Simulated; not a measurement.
Results of a calculation; reference values are marked as such.
Fm4+, 96 electrons, occupied as [Xe] 4f14 5d10 5f10 6s1 6p6 7p1 (not the ground configuration). Level of theory: scalar-relativistic Kohn-Sham, OLYP, spin-polarised, spherical densities, finite nucleus; open shells are filled with parallel spins first (spin-orbit coupling, left out, can overturn this in heavy ions); Fermi nuclear charge, rms radius 5.89 fm (estimated from 0.836 A^(1/3) + 0.57 fm) (a radial shooting solver on a logarithmic mesh with Libxc functionals).

X-ray form factor f0, the Fourier transform of the density (f0(0) = 96):

sin(theta)/lambda (1/angstrom)  f0 (electrons)
0.05                                    95.051
0.1                                     92.478
0.15                                    88.860
0.2                                     84.698
0.25                                    80.299
0.3                                     75.871
0.4                                     67.557
0.5                                     60.515
0.6                                     54.732
0.8                                     45.799
1                                       39.167
1.25                                    32.902
1.5                                     27.899
2                                       20.272

The run behind this took 0.51 s of wall time on one thread (processor not recorded).
